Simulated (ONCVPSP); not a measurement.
## PBE ONCV dataset for Al (Z = 13), scalar-relativistic all-electron reference.

* Element: Al
* Generator: ONCVPSP 4.0.1
* Type: optimised norm-conserving Vanderbilt (ONCV)
* Functional: PBE
* Relativity: scalar-relativistic
* Frozen core: [Ne]
* Valence charge: 3
* Reference configuration: 3s2 3p1
* Partial waves: 3s: rc 2.20 bohr, ncon 5, nbas 10, qcut 3 1/bohr, 2 projectors, debl 2.1 Ha; 3p: rc 2.20 bohr, ncon 4, nbas 7, qcut 3.6 1/bohr, 2 projectors, debl 3.4 Ha
* Local potential: polynomial inside 2.10 bohr (lpopt 2, dvloc0 1 Ha)
* Core correction: none

All-electron outer shells of the reference configuration (PBE, scalar-relativistic, ld1.x):

| shell | level (eV) | outermost node (bohr) | outermost maximum (bohr) |
| --- | --- | --- | --- |
| 2s | -108.17 | 0.16 | 0.50 |
| 2p | -69.64 | – | 0.43 |
| 3s | -7.75 | 0.80 | 2.09 |
| 3p | -2.71 | 0.82 | 2.64 |

Problem. Estimate the cutoffs (Ha) at which the residual kinetic energy of the hardest occupied pseudo-wave falls to 1 and 0.1 mHa per electron.

Solution. 5.6 Ha and 46 Ha. The cutoffs count occupied waves only; projector 2 of the s channel, the hardest unoccupied one, needs 17 Ha at the loose tolerance.

Problem. What does a ghost test show?

Solution. No bound ghost flagged; no localised positive-energy state flagged.

Problem. Which valence shell sets the plane-wave cutoff?

Solution. 3s: 6 Ha for 1 mHa per electron, against 2 Ha for 3p.

Problem. Tests: 3s2 3p0; 3s1 3p0; 3s2 3p0.5; 3s1 3p2. Which has the largest error in its energy relative to the reference configuration, and how large is it?

Solution. 3s1 3p0, with +14 meV (all-electron minus pseudo) on +24.99 eV.

The ONCVPSP run behind this needed 2.5 s (wall time) on one thread (processor not recorded).
